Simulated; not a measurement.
CH6Si2, SMILES `[SiH2]C[SiH2]` (charge 0, multiplicity 3).

Cartesian coordinates (Å):
```xyz
9

Si    -1.4727     0.6342    -0.2114
C     -0.2977    -0.8272    -0.0129
Si     1.5362    -0.4555     0.2201
H     -1.1422     1.4175    -1.4302
H     -1.4338     1.5125     0.9867
H     -0.6339    -1.4168     0.8461
H     -0.4040    -1.4681    -0.8941
H      2.0856     0.2631    -0.9589
H      1.7624     0.3402     1.4546
```
Charge 0, spin multiplicity 3.

Question: Give the natural occupations of the active orbitals, the CASSCF energy and the corrected energy for the program with frozen-core SC-NEVPT2@CASSCF(6e,6o)/cc-pVTZ // B3LYP-D3(BJ)/def2-TZVP.

Answer: 
```yaml
natural_occupations: 1.98, 1.98, 1.00, 1.00, 0.02, 0.02
CASSCF energy: -619.2194 Ha
corrected_energy: -619.5663 Ha
```
